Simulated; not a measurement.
Lr III, 101 electrons, occupied as [Rn] 5f14 7s1.

Calculated with a radial shooting solver on a logarithmic mesh with Libxc functionals: scalar-relativistic Kohn-Sham, r2SCAN, spin-polarised, spherical densities, finite nucleus; open shells are filled with parallel spins first (spin-orbit coupling, left out, can overturn this in heavy ions); meta-GGA in the generalised Kohn-Sham scheme; Fermi nuclear charge, rms radius 5.95 fm (estimated from 0.836 A^(1/3) + 0.57 fm); hard spherical wall at 6 bohr.

Energy parts (eV):
total: -1020315.27
kinetic: 1268445.16
electron-nucleus: -2644623.54
Hartree: 371690.34
exchange-correlation: -15827.24

Orbitals (lengths in bohr, moments of r in powers of bohr; r(max) is where P^2 peaks):
orbital  occ.  eigenvalue (eV)       <r^4>      <r^2>    r(max)
1s up       1        -153924.4   1.045e-07  0.0001869  0.006490
1s down     1        -153924.3   1.045e-07  0.0001869  0.006490
2s up       1        -30171.67  0.00001344   0.002747   0.04014
2s down     1        -30171.66  0.00001344   0.002747   0.04014
2p up       3        -23897.65  0.00001405   0.002641   0.03566
2p down     3        -23897.64  0.00001405   0.002641   0.03566
3s up       1        -7911.566   0.0004727    0.01766    0.1147
3s down     1        -7911.563   0.0004727    0.01766    0.1147
3p up       3        -6208.535   0.0006260    0.01999    0.1205
3p down     3        -6208.533   0.0006260    0.01999    0.1205
3d up       5        -4980.918   0.0004942    0.01687   0.09926
3d down     5        -4980.914   0.0004942    0.01687   0.09926
4s up       1        -2163.431    0.009037    0.07966    0.2543
4s down     1        -2163.415    0.009037    0.07966    0.2543
4p up       3        -1608.684     0.01344    0.09633    0.2774
4p down     3        -1608.666     0.01344    0.09633    0.2774
4d up       5        -1138.430     0.01648     0.1041    0.2799
4d down     5        -1138.411     0.01648     0.1041    0.2799
4f up       7        -672.9039     0.01624    0.09727    0.2389
4f down     7        -672.8888     0.01624    0.09727    0.2389
5s up       1        -519.3774      0.1449     0.3226    0.5156
5s down     1        -519.3650      0.1449     0.3225    0.5156
5p up       3        -341.1489      0.2497     0.4196    0.5795
5p down     3        -341.1389      0.2497     0.4195    0.5795
5d up       5        -177.5089      0.4714     0.5606    0.6430
5d down     5        -177.4839      0.4714     0.5605    0.6429
5f up       7         -28.3401       2.904      1.179    0.7611
5f down     7         -28.2643       2.794      1.167    0.7608
6s up       1         -88.4622       3.453      1.547     1.074
6s down     1         -88.4602       3.440      1.546     1.075
6p up       3         -46.9320       9.728      2.529     1.314
6p down     3         -46.8340       9.201      2.482     1.313
6d up       0         -15.3340       61.23      6.303     1.931
6d down     0         -14.3484       58.23      6.095     1.869
6f up       0           1.1047       216.7      13.25     3.488
6f down     0           0.4500       274.9      15.17     3.969
7s up       1         -18.3821       111.5      9.154     2.691
7s down     0         -16.2981       112.0      9.131     2.663
7p up       0         -10.1753       184.5      12.09     3.285
7p down     0          -8.7161       211.0      13.02     3.440

The highest occupied level is 7s up at -18.382 eV. The spin density at the nucleus is 638.5 e/bohr^3 (1s 2.7, 2s 0.9, 3s 0.8, 4s -0.1, 5s 2.0, 6s 7.2, 7s 625.0).

Time and hardware: the run behind this took 0.25 s on one thread (processor not recorded).
